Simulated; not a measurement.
Reactions of CH$_{6}$AlFSi (`[F][AlH][CH2][SiH3]`).

Computed with an electronic-structure code on PBE0-D4/def2-TZVP structures; ΔE is electronic, products minus reactants. CBS: MP2 limit from def2 TZ/QZ plus the TZ coupled-cluster correction, frozen cores. This one scheme is used for every species. DFT in def2-TZVPP. For As, Br, Ge outer-core shells are correlated without core-valence functions, which leaves a few kJ/mol of doubt a bond. Scalar relativity is left out up to krypton. One conformer a species, not always the lowest. Close contacts that the SMILES don't draw, and that count in the energies: S···Al 2.56 Å in `[F][AlH][CH2][SiH2]S`; Cl···Al 2.50 Å in `[SiH3][CH2][AlH][SiH2]Cl`; Br···Al 2.67 Å in `[CH3][AlH][SiH2]Br`.

```json
{"reaction": "`[F][AlH][CH2][SiH3]` + `O[SiH3]` → `[F][AlH][O][SiH3]` + `C[SiH3]`", "PBE0-D4 (kJ/mol)": "-143", "HF/CBS(def2) (kJ/mol)": "-175"}
{"reaction": "`[F][AlH][CH2][SiH3]` + H₂S → `[F][AlH][SH]` + `C[SiH3]`", "PBE0-D4 (kJ/mol)": "-103", "HF/CBS(def2) (kJ/mol)": "-110"}
{"reaction": "`[F][AlH][CH2][SiH3]` + `[GeH3][SiH]1CO1` → `[AlH2][CH2][SiH3]` + `F[C@H]1O[Si@H]1[GeH3]`", "PBE0-D4 (kJ/mol)": "243", "HF/CBS(def2) (kJ/mol)": "257"}
{"reaction": "`[F][AlH][CH2][SiH3]` + `C[O][Al]([F])[SH]` → `[F][AlH][CH2][SiH2]S` + `C[O][AlH][F]`", "PBE0-D4 (kJ/mol)": "5", "HF/CBS(def2) (kJ/mol)": "36"}
{"reaction": "`[F][AlH][CH2][SiH3]` + CH₃OH → `CO[CH2][AlH][F]` + SiH₄", "PBE0-D4 (kJ/mol)": "113", "HF/CBS(def2) (kJ/mol)": "110"}
{"reaction": "`[F][AlH][CH2][SiH3]` + `C[CH2][Zn][CH2]C` → `[CH3][Al]([F])[CH2][SiH3]` + `C[CH2][Zn][CH3]`", "PBE0-D4 (kJ/mol)": "-70", "HF/CBS(def2) (kJ/mol)": "-62"}
{"reaction": "`[F][AlH][CH2][SiH3]` + `CN([SiH3])[AsH2]` → `C[N]([SiH3])[AlH][F]` + `[SiH3]C[AsH2]`", "PBE0-D4 (kJ/mol)": "-85", "HF/CBS(def2) (kJ/mol)": "-89"}
{"reaction": "`[F][AlH][CH2][SiH3]` + `C[SiH2]C[SiH2]Cl` → `[SiH3][CH2][AlH][SiH2]Cl` + `C[SiH2]CF`", "PBE0-D4 (kJ/mol)": "297", "HF/CBS(def2) (kJ/mol)": "342"}
{"reaction": "`[F][AlH][CH2][SiH3]` + `OCS` → `OCSC[SiH3]` + `[F][AlH2]`", "PBE0-D4 (kJ/mol)": "50", "HF/CBS(def2) (kJ/mol)": "57"}
{"reaction": "`[F][AlH][CH2][SiH3]` + `[CH3][AlH][SiH2]Br` → `[CH3][AlH][AlH][F]` + `[SiH3]C[SiH2]Br`", "PBE0-D4 (kJ/mol)": "19", "HF/CBS(def2) (kJ/mol)": "-10"}
```

(1) Give the CCSD(T)/CBS values in the same order. (Best estimate.)

Largest T1 diagnostic: 0.014, for `F[C@H]1O[Si@H]1[GeH3]`.

Results:

(1) The calculation gave: -152, -102, 262, 13, 117, -69, -89, 324, 51, 14 kJ/mol.

Wall-clock times of runs on species here (3 to 15 atoms): PBE0-D4/def2-TZVPP single point (30 runs), 0.25 to 11 s each on 2 to 4 threads, plus one NVIDIA H100 GPU for 2 of the runs; PBE0-D4/def2-TZVP relaxation (30 runs), 0.6 s to 5.7 min each on 2 to 4 threads, plus one NVIDIA H100 GPU for 4 of the runs; CCSD(T)/def2-TZVPP single point (28 runs), 0.3 s to 17 min each on 2 to 4 threads, plus one NVIDIA H100 GPU for 3 of the runs; PBE0-D4/def2-TZVP vibrational analysis (19 runs), 2.9 s to 3.5 min each on 2 to 4 threads, plus one NVIDIA H100 GPU for 2 of the runs. They ran on various AMD EPYC, Arm Neoverse and Intel Xeon processors (where recorded). Some hosts and some GPUs were shared, and the program was a development build.
